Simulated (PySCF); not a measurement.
Molfile (atoms numbered from 1):
```
C6H5BCl2
     RDKit          3D

 14 14  0  0  0  0  0  0  0  0999 V2000
    4.6392    1.1422   -1.6525 Cl  0  0  0  0  0  0  0  0  0  0  0  0
    3.8138    0.5524   -0.2168 B   0  0  0  0  0  0  0  0  0  0  0  0
    4.8177   -0.0664    1.0870 Cl  0  0  0  0  0  0  0  0  0  0  0  0
    2.2709    0.5787   -0.1056 C   0  0  0  0  0  0  0  0  0  0  0  0
    1.6208    0.1216    1.0561 C   0  0  0  0  0  0  0  0  0  0  0  0
    0.2340    0.1474    1.1584 C   0  0  0  0  0  0  0  0  0  0  0  0
   -0.5322    0.6307    0.0970 C   0  0  0  0  0  0  0  0  0  0  0  0
    0.0908    1.0879   -1.0649 C   0  0  0  0  0  0  0  0  0  0  0  0
    1.4778    1.0620   -1.1631 C   0  0  0  0  0  0  0  0  0  0  0  0
    2.2204   -0.2571    1.8873 H   0  0  0  0  0  0  0  0  0  0  0  0
   -0.2542   -0.2099    2.0681 H   0  0  0  0  0  0  0  0  0  0  0  0
   -1.6222    0.6514    0.1759 H   0  0  0  0  0  0  0  0  0  0  0  0
   -0.5095    1.4657   -1.8959 H   0  0  0  0  0  0  0  0  0  0  0  0
    1.9652    1.4208   -2.0728 H   0  0  0  0  0  0  0  0  0  0  0  0
  1  2  1  0
  2  3  1  0
  2  4  1  0
  4  5  2  0
  5  6  1  0
  6  7  2  0
  7  8  1  0
  8  9  2  0
  9  4  1  0
  5 10  1  0
  6 11  1  0
  7 12  1  0
  8 13  1  0
  9 14  1  0
M  END
```

No solvent model, equivalent nuclei averaged, single conformer, no relativistic terms. NMR shieldings at PBE0/pcSseg-1/GIAO; PBE0-D3(BJ)/def2-SVP geometry; PySCF 2.14.

Referencing at the same level of theory: TMS for 13C, 1H; 35Cl against HCl; BF3·OEt2 for 11B.

```json
{"atoms": "Cl1/Cl3", "nucleus": "35Cl", "count": "2", "δ (ppm)": "?"}
{"atoms": "C5/C9", "nucleus": "13C", "count": "2", "δ (ppm)": "143.9"}
{"atoms": "H10/H14", "nucleus": "1H", "count": "2", "δ (ppm)": "8.41"}
{"atoms": "C4", "nucleus": "13C", "count": "1", "δ (ppm)": "137.0"}
{"atoms": "C7", "nucleus": "13C", "count": "1", "δ (ppm)": "141.7"}
{"atoms": "H12", "nucleus": "1H", "count": "1", "δ (ppm)": "?"}
{"atoms": "C6/C8", "nucleus": "13C", "count": "2", "δ (ppm)": "133.3"}
{"atoms": "H11/H13", "nucleus": "1H", "count": "2", "δ (ppm)": "?"}
{"atoms": "B2", "nucleus": "11B", "count": "1", "δ (ppm)": "56.7"}
```

Complete the table.

## Answers


- H12: 7.74 ppm, hydrogen on an aromatic CH; the ring current deshields protons in the ring plane
- H11/H13: 7.61 ppm, hydrogen on an aromatic CH; it sits in the deshielding region of the aromatic ring current
- Cl1/Cl3: 221 ppm, chlorine bonded to B

A carbon bonded to boron is broadened by the quadrupolar boron nucleus and is often missing from a measured spectrum. Shifts are as computed. Against solution values, carbons near 30 ppm lie about +2 ppm off and those near 130 ppm about +5 ppm. Of 1211 compounds with measured shifts, 218 miss one by over three times the rms of a fit or turn the order of signals round; such compounds aren't used in these exercises.

Time and hardware: the PBE0/pcSseg-1 NMR shielding run behind this (14 atoms in its input) took 32 s (wall time) on one thread (processor not recorded).
